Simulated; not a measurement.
Q: Charge is removed step by step from the 5d5/2 level of the iridium ion Ir+, starting from [Xe] 4f14 5d(3/2: 4, 5/2: 3) 6s1. Calculated with a radial shooting solver on a logarithmic mesh with Libxc functionals: Dirac Kohn-Sham, PBE, spin-unpolarised, spherical densities, point nucleus. At the starting occupation the eigenvalue is -14.679 eV. Estimate the energy to remove one whole electron from this level, the eigenvalue at the end, and how far E(n) bends from a straight line.

A: Delta-SCF 20.258 eV; final eigenvalue -26.069 eV; the deviation from the straight line is -1.425 eV at 0.5 electron removed, the largest on the grid computed. Slater's transition state (half an electron removed) gives 20.200 eV. Integrating minus the eigenvalue over the occupation (Janak's theorem) gives 20.258 eV. The mean slope of the eigenvalue, de/dn, is 11.4 eV per electron.

Timing: 11 timed runs behind this took 0.2 to 0.23 s of wall time each (median 0.21 s), on one thread (processor not recorded).
